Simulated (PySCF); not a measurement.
Simulated outer-valence photoelectron spectrum of `FC(C(=C=S)F)F`. Method used: EOM-IP-CCSD/aug-cc-pVDZ in PySCF, restricted Hartree–Fock reference, 11 core orbitals frozen, non-relativistic, gas phase, PBE0-D3(BJ)/def2-SVP geometry.

Each root has a Gaussian of 0.5 eV full width with its one-hole share as area; cross sections and vibrations are left out, and the highest printed point is 100.

(ionisation energy (eV), intensity): (8.4, 0), (8.6, 6), (8.8, 28), (9.0, 55), (9.2, 45), (9.4, 15), (9.6, 2), (9.8, 0), (10.0, 0), (10.2, 0), (10.4, 0), (10.6, 0), (10.8, 0), (11.0, 0), (11.2, 0), (11.4, 0), (11.6, 0), (11.8, 0), (12.0, 5), (12.2, 27), (12.4, 61), (12.6, 77), (12.8, 77), (13.0, 74), (13.2, 67), (13.4, 40), (13.6, 11), (13.8, 1), (14.0, 0), (14.2, 0), (14.4, 5), (14.6, 28), (14.8, 76), (15.0, 100), (15.2, 70), (15.4, 51), (15.6, 85), (15.8, 98), (16.0, 53), (16.2, 13), (16.4, 1)

Question: Where are the maxima, and how many lines lie under the curve?

Answer: 4 maxima, at 9.1, 12.7, 15.0 and 15.7 eV, from 8 lines. At this width some lines have no maximum of their own.

Question: List the lines with their holes.

Answer: 
| E (eV) | leading hole (HF orbital) | area | Koopmans (eV) |
| --- | --- | --- | --- |
| 9.05 | HOMO | 0.96 | 9.51 |
| 12.46 | HOMO-1 | 0.95 | 12.62 |
| 12.83 | HOMO-2 | 0.90 | 14.15 |
| 13.22 | HOMO-3 | 0.95 | 15.19 |
| 14.88 | HOMO-4 | 0.95 | 16.89 |
| 15.08 | HOMO-6 | 0.94 | 17.82 |
| 15.67 | HOMO-5 | 0.88 | 17.53 |
| 15.81 | HOMO-7 | 0.92 | 18.76 |

The widest gap, 3.41 eV, lies between 9.05 and 12.46 eV. Only orbitals with −ε under 21 eV, eight at most, were ionised, so the high end of the curve may lack lines.

On one thread, Arm Neoverse V2 (shared host), this took 15 min.

Shape of the structure used: `[F:1][C:2](=[C:3]=[S:4])[CH:5]([F:6])[F:7]`: F1–C2–C5–F6 174°.

One conformer stands for the species.
